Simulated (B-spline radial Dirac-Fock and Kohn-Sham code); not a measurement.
## Pa⁴⁰⁺: eigenvalues, ΔSCF and the reference

System: the Pa⁴⁰⁺ ion, [Kr] 4d10 4f5.

The density-functional columns are spherical, spin-unpolarised Dirac-Kohn-Sham results without Breit or QED terms: −ε is minus the orbital energy of the initial state and ΔSCF the difference of two total energies. The reference in the last column comes from Dirac-Fock (average of configuration) total-energy differences with a finite nucleus, the Breit interaction including its frequency dependence, and self-energy and vacuum-polarisation corrections. All numbers are from a B-spline atomic structure program, in eV; a selection of levels is shown. For the 1s level of heavy atoms much of the gap between ΔSCF and the reference is the Breit and QED part, -708.6 eV here; for other levels the error of the functional can be larger.

```csv
level,LDA −ε,LDA ΔSCF,Dirac-Fock
K,114157.0,114938.8,114234.6
L1,22539.6,22709.6,22747.2
L2,21811.1,22026.4,21947.4
L3,18188.7,18362.1,18363.9
M1,6845.7,6912.1,6976.2
M2,6512.0,6582.6,6618.1
M3,5672.0,5735.1,5778.0
M4,5135.5,5208.3,5217.0
M5,4963.5,5033.9,5047.8
N1,2784.1,2819.5,2854.2
N2,2633.7,2669.5,2691.6
N3,2387.8,2420.8,2445.5
N4,2147.7,2181.6,2186.1
N5,2099.3,2132.4,2138.2
"N6,7",1790.7,1826.4,1824.0
```

Values without a named source are computed, but for edge energies of neutral atoms, which are taken from tables.
